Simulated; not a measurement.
All-electron atom: Lr2+ in [Rn] 5f14 7s1.

All-electron calculation, scalar-relativistic Kohn-Sham, r2SCAN, spin-polarised, spherical densities, finite nucleus; open shells are filled with parallel spins first (spin-orbit coupling, left out, can overturn this in heavy ions); meta-GGA in the generalised Kohn-Sham scheme; Fermi nuclear charge, rms radius 5.95 fm (estimated from 0.836 A^(1/3) + 0.57 fm). Program: a radial shooting solver on a logarithmic mesh with Libxc functionals.

Energy parts (Ry):
part                        energy
total                  -74991.8073
kinetic                 93228.8162
electron-nucleus      -194374.4137
Hartree                 27317.0505
exchange-correlation    -1163.2602

Orbitals (lengths in bohr, moments of r in powers of bohr; <r^-3> diverges for s and p1/2; r(90%) holds 90 % of the orbital's charge):
orbital,occ.,eigenvalue (Ry),<r^-3>,r(90%)
1s up,1,-11313.25,-,0.0215
1s down,1,-11313.25,-,0.0215
2s up,1,-2217.594,-,0.0753
2s down,1,-2217.593,-,0.0753
2p up,3,-1756.462,78170,0.0761
2p down,3,-1756.461,78170,0.0761
3s up,1,-581.5062,-,0.183
3s down,1,-581.5060,-,0.183
3p up,3,-456.3357,19880,0.196
3p down,3,-456.3356,19880,0.196
3d up,5,-366.1075,1955,0.186
3d down,5,-366.1072,1955,0.186
4s up,1,-159.0260,-,0.379
4s down,1,-159.0249,-,0.379
4p up,3,-118.2528,5549,0.420
4p down,3,-118.2516,5549,0.420
4d up,5,-83.68980,508.6,0.443
4d down,5,-83.68847,508.6,0.443
4f up,7,-49.47424,117.8,0.443
4f down,7,-49.47321,117.8,0.443
5s up,1,-38.19022,-,0.756
5s down,1,-38.18939,-,0.756
5p up,3,-25.09068,1446,0.867
5p down,3,-25.09001,1446,0.867
5d up,5,-13.06331,113.0,1.02
5d down,5,-13.06162,113.0,1.02
5f up,7,-2.09933,14.83,1.56
5f down,7,-2.09408,14.87,1.55
6s up,1,-6.51847,-,1.67
6s down,1,-6.51834,-,1.67
6p up,3,-3.46505,219.5,2.17
6p down,3,-3.45833,221.7,2.14
7s up,1,-1.37599,-,4.28
7s down,0,-1.23035,-,4.38

The highest occupied level is 7s up at -18.721 eV. The density falls to 0.001 e/bohr^3 at r = 4.04 bohr. The electron density at the nucleus is 1.781e+07 e/bohr^3 (large components only). The spin density at the nucleus is 596.6 e/bohr^3 (1s 2.6, 2s 0.8, 3s 0.7, 4s -0.1, 5s 1.9, 6s 6.8, 7s 583.9). For comparison, the ionisation energy in NIST's Atomic Spectra Database is 21.80 eV (theoretical). In exact Kohn-Sham theory the highest level is minus the ionisation energy, but local and semilocal functionals leave it too shallow, through self-interaction and a potential that decays too fast; potentials with the right tail come closer. Summed over all electrons, <r^2> = 56.81 bohr^2, which gives a Langevin (diamagnetic) susceptibility term of -45 x 10^-6 cm^3/mol.

Run time: the calculation behind this needed 0.41 s of wall time on one thread (processor not recorded).
